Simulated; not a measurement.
Al2(mu-H)2(Br)4 (Al₂Br₄H₂), SMILES [Br][AlH][Br].[Br][AlH][Br] (of the two monomers; the molecule is their bridged dimer), neutral, multiplicity 1.

The structure is a stationary point at PBE-D3(BJ)/def2-SVP. The isomer is the one that the SMILES or the coordinates give; other isomers of the formula were not compared.

Two levels are set side by side: PBE/def2-SVPD and PBE0/def2-SVPD. Energy differences of separate SCF runs at the same geometry; the states with an electron removed or added have multiplicity 2 and 2. Differences are taken from unrounded values.

```
quantity                            PBE0
---------------------------------  -----
vertical ionisation energy (eV)    10.35
vertical electron affinity (eV)     0.75
vertical singlet–triplet gap (eV)   5.44
```

Task: What does PBE give, and how far is it from PBE0? (Estimate from the structure and the level; the computed values follow.)

Result: 
| quantity | PBE | PBE minus PBE0 |
|---|---|---|
| vertical ionisation energy (eV) | 9.70 | -0.66 |
| vertical electron affinity (eV) | 0.92 | 0.17 |
| vertical singlet–triplet gap (eV) | 4.65 | -0.79 |
